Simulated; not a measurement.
All-electron atom: Am IV in [Xe] 4f14 5d10 5f6 6p6 7p2 (not the ground configuration). Calculated with a radial shooting solver on a logarithmic mesh with Libxc functionals: non-relativistic Kohn-Sham, MS2 meta-GGA, spin-polarised, spherical densities, point nucleus; open shells are filled with parallel spins first (spin-orbit coupling, left out, can overturn this in heavy ions); meta-GGA in the generalised Kohn-Sham scheme; relativity is left out, which matters for an element this heavy.

Unscreened Slater integrals over Kohn-Sham orbitals (hartree). They are taken over the spin-up orbitals.

F0(7p,7p): 0.24566
F2(7p,7p): 0.13862
F0(7p,5f): 0.31361
F2(7p,5f): 0.061837
G2(7p,5f): 0.015684
G4(7p,5f): 0.014527
F0(7p,6p): 0.29969
F2(7p,6p): 0.091778
G0(7p,6p): 0.016065
G2(7p,6p): 0.023316
F0(7p,5d): 0.32000
F2(7p,5d): 0.046322
G1(7p,5d): 0.0091157
G3(7p,5d): 0.0097187
F0(5f,5f): 0.82221
F2(5f,5f): 0.41720
F4(5f,5f): 0.27495
F6(5f,5f): 0.20274
F0(5f,6p): 0.61428
F2(5f,6p): 0.25953
G2(5f,6p): 0.14248
G4(5f,6p): 0.11085
F0(5f,5d): 0.92952
F2(5f,5d): 0.45931
F4(5f,5d): 0.30112
G1(5f,5d): 0.55828
G3(5f,5d): 0.34751
G5(5f,5d): 0.24882
F0(6p,6p): 0.53265
F2(6p,6p): 0.29500
F0(6p,5d): 0.64853
F2(6p,5d): 0.21200
G1(6p,5d): 0.054930
G3(6p,5d): 0.055332
F0(5d,5d): 1.0941
F2(5d,5d): 0.58234
F4(5d,5d): 0.39796

Derived for the open shells (J is the average intra-shell exchange parameter used in DFT+U). 5f: F4/F2 = 0.659, F6/F2 = 0.486, J = (286 F2 + 195 F4 + 250 F6)/6435 = 0.03475 hartree. 7p: J = F2/5 = 0.02772 hartree.

The calculation behind this needed 0.23 s of wall time on one thread (processor not recorded).
